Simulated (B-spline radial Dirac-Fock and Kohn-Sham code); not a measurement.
Cross section and asymmetry of the 6p3/2 subshell of Md⁵⁺

System: Md⁵⁺ in the configuration [Rn] 5f10. The computed 6p3/2 threshold is 85.72 eV; without correlation, outer thresholds are uncertain by 1 to 2 eV. With an open shell the threshold is an average over the terms of the final ion.

The run's input, task.json:

```json
{"items": [{
  "Z": 101,
  "q": 5,
  "cfg": [[1, 0, 2], [2, 0, 2], [2, 1, 6], [3, 0, 2], [3, 1, 6], [3, 2, 10], [4, 0, 2], [4, 1, 6], [4, 2, 10], [4, 3, 14], [5, 0, 2], [5, 1, 6], [5, 2, 10], [5, 3, 10], [6, 0, 2], [6, 1, 6]],
  "A": 258,
  "rrms": 5.8921,
  "do": ["binding", "quiet", "photo", "scan"],
  "hv": [34.5, 38.4, 47.7, 68.9, 176.0, 192.0, 241.0, 371.0, 392.0, 425.0, 710.0, 797.0, 1420.0, 3880.0, 4840.0, 5390.0, 15700.0, 18900.0, 31800.0, 33900.0, 52400.0, 80600.0, 125000.0, 156000.0]
}]}
```

Run with: `python xray_run.py task.json out`

These are calculated numbers from a radial atomic solver; the model is a relativistic central-field model (Hartree-Slater potential of the initial state, Latter tail, multipole expansion of the photon field, Dirac-Fock thresholds). Interchannel coupling and autoionising resonances are not included, so magnitudes near threshold are approximate.

```
kinetic energy (eV)  σ (Mb)      β
                1.5   0.610   1.16
                2.3   0.595   1.14
                3.7   0.571   1.09
                5.7   0.536   1.02
                9.0   0.483   0.90
               14.0   0.412   0.74
               21.9   0.365   0.60
               34.2   0.286   0.29
               53.5   0.211  -0.06
               83.7   0.150  -0.34
              130.9   0.104  -0.39
              204.6  0.0692  -0.23
              319.9  0.0465   0.06
```

The cross section shows no minimum in this range. It is largest at the lowest energy, 0.610 Mb. β ranges from -0.40 (at 104.7 eV) to 1.16.

Run: 7.8 s of CPU time on 1 thread of Neoverse-V1 (shared host), peak memory 0.44 GiB.
